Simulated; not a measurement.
`CO[Si@@H](O)[Si@@H](O)Cl` + `C=C` → `C=C[Si@H](O)[Si@@H](O)Cl` + CH₃OH  (formal exchange of groups at the Si–O bond)

Program: an electronic-structure code. Geometries: PBE0-D4/def2-TZVP. ΔE: electronic, gas phase. CCSD(T)/CBS adds triple-zeta CCSD(T) − MP2 to the extrapolated MP2 energy (def2 sets, frozen cores). This one scheme is used for every species. DFT in def2-TZVPP. B3LYP here is the variant with VWN-RPA as its local correlation; programs differ in this. Each species was taken in one conformer, which may not be the lowest.

```json
{"level": "PBE-D4", "ΔE (kcal/mol)": "21.5", "difference from CCSD(T)/CBS": "-2.6"}
{"level": "B2PLYP", "ΔE (kcal/mol)": "25.4", "difference from CCSD(T)/CBS": "1.3"}
{"level": "r2SCAN", "ΔE (kcal/mol)": "24.2", "difference from CCSD(T)/CBS": "0.1"}
{"level": "B3LYP", "ΔE (kcal/mol)": "25.4", "difference from CCSD(T)/CBS": "1.3"}
{"level": "HF/def2-TZVPP", "ΔE (kcal/mol)": "28.3", "difference from CCSD(T)/CBS": "4.2"}
{"level": "MP2/def2-TZVPP", "ΔE (kcal/mol)": "24.2", "difference from CCSD(T)/CBS": "0.1"}
{"level": "CCSD/def2-TZVPP", "ΔE (kcal/mol)": "24.8", "difference from CCSD(T)/CBS": "0.7"}
{"level": "HF/CBS(def2)", "ΔE (kcal/mol)": "28.6", "difference from CCSD(T)/CBS": "4.5"}
{"level": "MP2/CBS(def2)", "ΔE (kcal/mol)": "24.1", "difference from CCSD(T)/CBS": "0.0"}
{"level": "CCSD/CBS(def2)", "ΔE (kcal/mol)": "24.8", "difference from CCSD(T)/CBS": "0.7"}
{"level": "CCSD(T)/CBS", "ΔE (kcal/mol)": "24.1", "difference from CCSD(T)/CBS": "0"}
```

Largest T1 diagnostic among the species: 0.012.

The D4 term adds −0.8 kcal/mol with B3LYP and −0.4 kcal/mol with PBE0; it sums over pairs of atoms, weighted by their polarisabilities, and B3LYP, whose exchange is more repulsive, gets the larger term. In def2-TZVPP, CCSD(T) changes the Hartree–Fock value by −4.0 kcal/mol (the triples alone add −0.6 kcal/mol) and MP2 changes it by −4.1 kcal/mol.

CCSD(T)/CBS has its own doubt, a few kJ/mol and more with outer-core shells, so smaller differences from it don't rank the levels.

Wall-clock times of runs on species here (6 to 14 atoms): PBE0-D4/def2-TZVPP single point (4 runs), 0.5 to 8.5 s each on 2 threads, plus one NVIDIA H100 GPU for 2 of the runs; PBE-D4/def2-TZVPP single point (4 runs), 0.65 to 8.1 s each on 2 threads, plus one NVIDIA H100 GPU for 2 of the runs; PBE0-D4/def2-TZVP vibrational analysis (2 runs), 12 to 29 s each on 2 threads; PBE0-D4/def2-TZVP relaxation (4 runs), 2.9 to 72 s each on 2 threads, plus one NVIDIA H100 GPU for 2 of the runs. The processor was AMD EPYC 7R13 (where recorded). Some hosts and some GPUs were shared with other jobs. The program was a development build.
